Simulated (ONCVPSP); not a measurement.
**Pseudopotential generation for K (Z = 19): ONCV, LDA (Perdew-Zunger), fully relativistic.**

* Element: potassium
* Generator: ONCVPSP 4.0.1
* Type: optimised norm-conserving Vanderbilt (ONCV)
* Functional: LDA (Perdew-Zunger)
* Relativity: fully relativistic
* Frozen core: [Ne]
* Valence charge: 9
* Reference configuration: 3s2 3p6 (charge +1)
* Partial waves: 3s: rc 0.40 bohr, ncon 4, nbas 7, qcut 17.7 1/bohr, 2 projectors, debl 3.6 Ha; 3p: rc 2.00 bohr, ncon 4, nbas 8, qcut 8.6 1/bohr, 1 projector; d scattering state at 0.06 Ha: rc 1.55 bohr, ncon 4, nbas 7, qcut 6.2 1/bohr, 2 projectors, debl 2.7 Ha
* Local potential: polynomial inside 0.40 bohr (lpopt 4, dvloc0 3 Ha)
* Core correction: Teter function, fcfact 2, rcfact 1.6

Open shells are filled in proportion to 2j + 1.

Does the generator finish with these settings?

No. ONCVPSP 4.0.1 stopped with "oncvpsp_r: lschvkbb convergence ERROR, n= 1 l= 0": the bound-state solver with the separable projectors failed. The 3s radius of 0.40 bohr lies inside the outermost node of the all-electron wave at 0.48 bohr.

The ONCVPSP run behind this lasted 1.4 s of wall time on one thread (processor not recorded).
